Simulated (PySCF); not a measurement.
A homologous series of growing length: n-germane methyl/methyl. All species are isolated molecules in the gas phase. One relaxed conformer stands for each flexible species; it need not be the lowest. Strings in code marks are SMILES.

The numbers are results of PBE0-D4/def2-TZVP // PBE0-D3(BJ)/def2-SVP (PySCF), not measurements. Delta-SCF ions had no search for a lower state. 

| n | species | vertical ionisation energy (Delta-SCF) (eV) |
|---|---|---|
| 2 | `[CH3][GeH2][GeH2][CH3]` (C–Ge–Ge–C torsion 179°) | 9.47 |
| 3 | `[GeH2]([CH3])[GeH2][GeH2][CH3]` (C–Ge–Ge–Ge torsion 180°, Ge–Ge–Ge–C torsion 180°) | 9.04 |
| 4 | `[CH3][GeH2][GeH2][GeH2][GeH2][CH3]` | 8.67 |
| 5 | `[CH3][GeH2][GeH2][GeH2][GeH2][GeH2][CH3]` | 8.41 |
| 6 | `[CH3][GeH2][GeH2][GeH2][GeH2][GeH2][GeH2][CH3]` | 8.21 |

### Question
Fit the vertical ionisation energy (Delta-SCF) to a + b/n by least squares and give the limit of the infinite chain.

### Answer
a = 7.68 eV and b = 3.73 eV, with a largest residual of 0.12 eV. The limit a is a rough one, since the points curve about the line: n = 3 and 4 lie above it and both ends below, and at the long end the values still fall faster than the fit.
